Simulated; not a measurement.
All-electron atom: neutral livermorium in [Rn] 5f14 6d9 7s2 7p5 (a chosen configuration; the ground configuration is not known).

All-electron calculation, scalar-relativistic Kohn-Sham, TASK exchange with Perdew-Wang LDA correlation, spin-polarised, spherical densities, finite nucleus; open shells are filled with parallel spins first (spin-orbit coupling, left out, can overturn this in heavy ions); meta-GGA in the generalised Kohn-Sham scheme; Fermi nuclear charge, rms radius 6.12 fm (estimated from 0.836 A^(1/3) + 0.57 fm). Program: a radial shooting solver on a logarithmic mesh with Libxc functionals.

Energy parts (eV):
part                       energy
total                 -1405477.48
kinetic                1925051.53
electron-nucleus      -3803096.50
Hartree                 492267.03
exchange-correlation    -19699.54

Orbitals (lengths in bohr, moments of r in powers of bohr):
orbital  occ.  eigenvalue (eV)   <1/r>      <r^4>
1s up       1        -212256.6   206.4  4.920e-08
1s down     1        -212256.5   206.4  4.920e-08
2s up       1        -44081.68   48.69  5.829e-06
2s down     1        -44081.59   48.69  5.829e-06
2p up       3        -32201.41   32.96  7.714e-06
2p down     3        -32201.32   32.96  7.714e-06
3s up       1        -11956.40   17.14  0.0002100
3s down     1        -11956.35   17.14  0.0002100
3p up       3        -8799.197   12.93  0.0003335
3p down     3        -8799.152   12.93  0.0003335
3d up       5        -7023.077   11.53  0.0002736
3d down     5        -7023.004   11.53  0.0002736
4s up       1        -3502.373   7.462   0.003901
4s down     1        -3502.297   7.462   0.003901
4p up       3        -2480.096   5.909   0.006686
4p down     3        -2480.028   5.909   0.006685
4d up       5        -1803.533   5.259   0.008173
4d down     5        -1803.449   5.259   0.008172
4f up       7        -1194.056   4.881   0.007256
4f down     7        -1193.970   4.881   0.007256
5s up       1        -957.4005   3.543    0.05521
5s down     1        -957.2248   3.543    0.05522
5p up       3        -613.5254   2.842     0.1049
5p down     3        -613.3699   2.842     0.1049
5d up       5        -362.2119   2.435     0.1753
5d down     5        -362.0495   2.435     0.1751
6s up       1        -202.0799   1.653     0.8722
6s down     1        -201.6302   1.656     0.8691
5f up       7        -133.6252   2.022     0.3626
5f down     7        -133.3587   2.023     0.3606
6p up       3        -103.0023   1.270      2.169
6p down     3        -102.1949   1.272      2.161
6d up       5         -31.6024  0.9410      7.588
6d down     4         -30.4880  0.9428      7.612
7s up       1         -25.9296  0.6774      26.51
7s down     1         -24.8913  0.6757      27.17
7p up       3          -6.9731  0.4507      127.7
7p down     2          -6.0476  0.4452      140.0

The highest occupied level is 7p down at -6.048 eV. Spin moment in Bohr magnetons: 2. The electron density at the nucleus is 5.962e+07 e/bohr^3 (large components only). Summed over all electrons, <r^2> = 97.26 bohr^2, which gives a Langevin (diamagnetic) susceptibility term of -77 x 10^-6 cm^3/mol.

The run behind this took 0.4 s on one thread (processor not recorded).
